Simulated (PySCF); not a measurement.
The same groups moved round the core (pyridine boryl). All species are isolated molecules in the gas phase. One relaxed conformer stands for each flexible species; it need not be the lowest. Strings in code marks are SMILES.

All values below come from B3LYP-D3(BJ)/def2-TZVP // B3LYP-D3(BJ)/def2-SVP run with PySCF. All candidates: neutral, multiplicity 1. B3LYP has the VWN-RPA correlation part, as in Gaussian. Excitations are Tamm–Dancoff values on a coarser integration grid. The basis has no diffuse functions, so Rydberg states are missing or too high.

The HOMO–LUMO gap is 4.62 eV and the S1 excitation (TDA) comes out as 3.59 eV. The HOMO is -7.37 eV.

**Question.** Identify which member has these values.
(A) `Bc1ccccn1`
(B) `Bc1ccncc1`
(C) `Bc1cccnc1`

**Answer.** B, `Bc1ccncc1`. The others give `Bc1cccnc1`: 4.82 eV, 3.69 eV, -7.33 eV; `Bc1ccccn1`: 4.62 eV, 3.42 eV, -7.12 eV
